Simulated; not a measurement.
Removal energies from the plutonium ion Pu8+, [Hg] 5f2 6p4, by Delta-SCF beside the eigenvalue of the level emptied. Method: non-relativistic Kohn-Sham, PBE, spin-polarised, spherical densities, point nucleus; computed with a radial shooting solver on a logarithmic mesh with Libxc functionals. Open shells are filled with parallel spins first.

6p: final configuration [Hg] 5f2 6p3; Delta-SCF (eV) 119.12; -eigenvalue (eV) 112.53
5f: final configuration [Hg] 5f1 6p4; Delta-SCF (eV) 127.34; -eigenvalue (eV) 117.50
6s: final configuration [Xe] 4f14 5d10 5f2 6s1 6p4; Delta-SCF (eV) 137.29; -eigenvalue (eV) 130.24
5d: final configuration [Xe] 4f14 5d9 5f2 6s2 6p4; Delta-SCF (eV) 235.84; -eigenvalue (eV) 224.39

Timing: 5 timed runs behind this needed 0.23 to 0.26 s of wall time each (median 0.24 s), on one thread (processor not recorded).
